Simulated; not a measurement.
Born–Oppenheimer molecular dynamics of C2H3F2N3 (10 atoms, charge 0, multiplicity 1). It starts from a relaxed structure.

Level of theory: UKS B3LYP-D4/STO-3G.

```
ensemble                      : NVE (velocity Verlet)
time step                     : 1 fs
steps asked                   : 165
starting velocities drawn for : 3000 K
seed                          : 842197
```

First frame:

```xyz
10
Properties=species:S:1:pos:R:3
N 0.176 -3.181 -0.431
C 0.193 -2.072 0.033
N 0.335 -0.775 0.558
C -0.163 0.356 -0.369
N -0.080 1.607 0.493
F -1.484 0.174 -0.775
F 0.647 0.357 -1.507
H -0.136 -0.681 1.499
H 0.958 1.760 0.648
H -0.363 2.405 -0.145
```

(1) How far do the bonds stretch over the last three quarters of this one trajectory? (Pairs bonded in most of those frames.)

Answers

(1) 
```tsv
bond	mean (Å)	spread (Å)	shortest	longest
N1–C2	1.215	0.040	1.13	1.29
C2–N3	1.440	0.072	1.28	1.56
N3–C4	1.605	0.096	1.43	1.76
N3–H8	1.091	0.088	0.94	1.26
C4–N5	1.518	0.072	1.37	1.67
C4–F6	1.411	0.039	1.35	1.48
C4–F7	1.392	0.043	1.31	1.47
N5–H9	1.061	0.036	0.99	1.14
N5–H10	1.060	0.039	0.99	1.15
```

Mean temperature of the second half: 1487 K. The conserved energy wandered by up to 7.5 meV per atom (net 5.6 meV per atom), which is poor conservation. Over the second half the temperature averaged 0.50 of the 3000 K drawn at the start: a run that starts near a minimum puts about half its kinetic energy into the potential. A run of 0.17 ps of so small a system gives no equilibrium averages. Limits of this set-up: minimal basis.

Run time: 10 min on 1 thread of Arm Neoverse V2, on a shared host, peak memory 0.14 GiB.
